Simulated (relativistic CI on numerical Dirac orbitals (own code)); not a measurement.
**Pa68+: computed level list**

Calculated at this level of theory: Dirac-Coulomb-Breit CI, KLI orbitals optimised for each configuration, a model potential for QED, unscaled Slater integrals (own radial code, finite nucleus).

Configuration list (outside the closed core [Ne]): 3s²3p⁶3d⁵, 3s²3p⁵3d⁶, 3s²3p⁴3d⁷, 3s3p⁶3d⁶, 3p⁶3d⁷, 3s3p⁵3d⁷, 3s²3p⁶3d⁴4s, 3s²3p⁶3d⁴4p, 3s²3p⁴3d⁶4s, 3s²3p⁶3d⁴4d, 3s²3p⁴3d⁶4p, 3s²3p⁵3d⁵4s, 3s²3p⁶3d⁴4f, 3s3p⁵3d⁶4s, 3s²3p⁵3d⁵4p, 3s3p⁵3d⁶4p, 3s²3p⁶3d³4s², 3s3p⁶3d⁵4s, 3s²3p⁶3d³4s4p, 3p⁶3d⁶4p. Levels of other configurations are missing.

```csv
No.,Configuration,Term,J,E (10³ cm⁻¹),%,Next component (%),Landé g
41,3s²3p⁶3d⁵,²D,3/2,5021.2,73,15 ²P,0.839
42,3p⁵3d⁶(3F),⁴D°,7/2,5149.0,30,29 ²F°,1.191
43,3p⁵3d⁶(1S),²P°,3/2,5221.5,37,18 ⁴D°,1.310
44,3p⁵3d⁶(3F),²D°,5/2,5364.6,28,21 ²F°,1.190
45,3p⁵3d⁶(1S),²P°,3/2,5375.5,26,22 ²D°,1.333
46,3s²3p⁶3d⁵,²D,5/2,6195.6,34,24 ²F,1.157
47,3p⁵3d⁶(5D),⁶F°,11/2,6234.9,46,20 ²H°,1.229
48,3p⁵3d⁶(5D),⁶F°,9/2,6248.6,40,18 ⁴F°,1.324
49,3p⁵3d⁶(3G),⁴H°,13/2,6279.4,68,23 ⁴I°,1.166
50,3p⁵3d⁶(3P),⁴P°,5/2,6335.7,24,16 ²F°,1.264
51,3p⁵3d⁶(3F),²D°,3/2,6339.8,29,25 ⁴F°,1.042
52,3p⁵3d⁶(3F),⁴F°,7/2,6341.9,34,21 ⁶D°,1.319
53,3p⁵3d⁶(3H),⁴I°,15/2,6359.6,66,34 ²K°,1.135
54,3p⁵3d⁶(5D),⁶D°,9/2,6365.5,22,20 ⁴F°,1.195
55,3p⁵3d⁶(3G),²F°,7/2,6387.0,36,18 ⁴D°,1.128
56,3p⁵3d⁶(3P),⁴P°,1/2,6431.8,33,25 ⁴D°,1.681
57,3p⁵3d⁶(3H),²I°,13/2,6446.1,46,43 ⁴H°,1.114
58,3p⁵3d⁶(3G),⁴G°,11/2,6457.8,40,26 ⁴H°,1.135
59,3p⁵3d⁶(1F),²G°,9/2,6462.5,31,28 ⁴F°,1.118
60,3p⁵3d⁶(3F),⁴D°,3/2,6472.1,25,24 ²P°,1.237
61,3p⁵3d⁶(3P),⁴D°,7/2,6503.4,31,17 ²F°,1.161
62,3p⁵3d⁶(3P),⁴D°,5/2,6554.9,21,17 ²F°,1.161
63,3p⁵3d⁶(3F),⁴G°,9/2,6600.4,36,35 ²G°,1.136
64,3p⁵3d⁶(5D),⁴D°,5/2,6609.4,40,14 ²F°,1.224
65,3p⁵3d⁶(1S),²P°,3/2,6616.8,30,27 ⁴D°,1.131
66,3p⁵3d⁶(1G),²H°,11/2,6676.1,58,24 ⁴G°,1.113
67,3p⁵3d⁶(1F),²F°,7/2,6680.5,40,23 ²G°,1.096
68,3p⁵3d⁶(1F),²F°,5/2,6696.6,27,19 ²D°,1.170
69,3s²3p⁵3d⁶,⁴D°,7/2,6704.9,23,21 ²F°,1.112
70,3p⁵3d⁶(3P),²D°,3/2,6720.9,40,16 ⁴P°,1.177
```

Energies count from the lowest computed level; ° marks odd parity. Percentages are summed over parent terms; the parents shown are those of the largest component, closed shells are left out there.

The mean weight of the leading LS term, summed over parents, in these 30 levels is 37 %, and that of the leading jj configuration (from the same eigenvectors) 99 %, so jj coupling describes them better and the LS labels are nominal.

At this charge energies of transitions that change n are usually good to better than 1 %, and those within a shell (Δn = 0) to a few per cent.

LS names give the leading component of a level, which can be under half, so a name can repeat, a term be missing and a line seem to break the LS rules.

Timing: the calculation behind this took 11 s of wall time on one thread (processor not recorded).
